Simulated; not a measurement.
Two members of one family (Tetramethylammonium salts), computed with an electronic-structure code in the gas phase. The two geometries come from different levels. Binding counts from free atoms in the multiplicity of their measured ground term, without zero-point energy. The structures are stationary points that may keep the symmetry of their start.

First: tetramethylammonium bromide (singlet, charge 0, B3LYP-D4/def2-SVP geometry).

```csv
atom,x (Å),y (Å),z (Å)
C1,0.822,1.094,-1.024
N2,0.106,0.141,-0.131
C3,0.391,-1.278,-0.552
C4,-1.381,0.379,-0.204
C5,0.557,0.324,1.295
H6,0.477,0.951,-2.056
H7,0.608,2.121,-0.700
H8,1.902,0.903,-0.963
H9,1.473,-1.447,-0.482
H10,-0.168,-1.938,0.142
H11,0.051,-1.405,-1.589
H12,-1.580,1.412,0.111
H13,-1.704,0.228,-1.242
H14,-1.857,-0.355,0.480
H15,0.332,1.355,1.597
H16,1.640,0.142,1.339
H17,-0.005,-0.410,1.907
Br18,-1.664,-2.215,2.073
```

```csv
level,HOMO (eV),LUMO (eV),gap (eV),binding per atom (eV)
PBE-D4/def2-TZVPD,-4.30,-1.36,2.94,3.79
BLYP-D4/def2-TZVP,-3.97,-0.96,3.01,3.71
r2SCAN-D4/def2-TZVP,-4.43,-0.46,3.97,3.72
PBE0-D4/def2-SVP,-4.90,0.24,5.14,3.77
PBE0-D4/def2-TZVP,-5.32,-0.20,5.12,3.74
```

Second: tetramethylammonium chloride (singlet, charge 0, PBE-D4/def2-SVP geometry).

```xyz
18

C     0.3562    0.2067    1.6565
N     0.0454    0.0265    0.2094
C     0.7268    1.0903   -0.6163
C    -1.4426    0.1194   -0.0276
C     0.5198   -1.3246   -0.2703
H     0.0004    1.2008    1.9837
H    -0.1531   -0.5832    2.2389
H     1.4499    0.1347    1.8037
H     1.8178    1.0073   -0.4575
H     0.4369    0.8762   -1.6836
H     0.3633    2.0785   -0.2773
H    -1.9394   -0.6732    0.5616
H    -1.7856    1.1174    0.3049
H    -1.5814   -0.0274   -1.1371
H     0.0035   -2.1042    0.3214
H     1.6124   -1.3839   -0.1143
H     0.2443   -1.3710   -1.3623
Cl   -0.6742   -0.3902   -3.1338
```

Estimate the same table for the second.


```json
{"level": "PBE-D4/def2-TZVPD", "HOMO (eV)": "-4.63", "LUMO (eV)": "-1.25", "gap (eV)": "3.37", "binding per atom (eV)": "3.81"}
{"level": "BLYP-D4/def2-TZVP", "HOMO (eV)": "-4.24", "LUMO (eV)": "-0.82", "gap (eV)": "3.42", "binding per atom (eV)": "3.73"}
{"level": "r2SCAN-D4/def2-TZVP", "HOMO (eV)": "-4.72", "LUMO (eV)": "-0.31", "gap (eV)": "4.41", "binding per atom (eV)": "3.74"}
{"level": "PBE0-D4/def2-SVP", "HOMO (eV)": "-5.22", "LUMO (eV)": "0.41", "gap (eV)": "5.62", "binding per atom (eV)": "3.78"}
{"level": "PBE0-D4/def2-TZVP", "HOMO (eV)": "-5.69", "LUMO (eV)": "-0.06", "gap (eV)": "5.63", "binding per atom (eV)": "3.75"}
```

Wall time of the runs with 18 atoms in the input: PBE0-D4/def2-SVP single point (2 runs), 2.2 to 3 s each; BLYP-D4/def2-TZVP single point (2 runs), 3.3 to 3.7 s each; r2SCAN-D4/def2-TZVP single point (2 runs), 6 to 7.5 s each; PBE-D4/def2-SVP relaxation, 7.5 s; PBE-D4/def2-TZVPD single point (4 runs), 6 to 16 s each; B3LYP-D4/def2-SVP relaxation, 13 s; PBE0-D4/def2-TZVP single point (6 runs), 4.9 to 62 s each. They ran on 4 threads of Arm Neoverse V1 or Arm Neoverse V2. Launch command of the longest: `dft run in.yaml --threads 4 --pin off --events-out ev --progress --plain --max-ram 8704MiB`. This isn't a like-for-like benchmark. The hosts were shared with other jobs. The program was a development build.
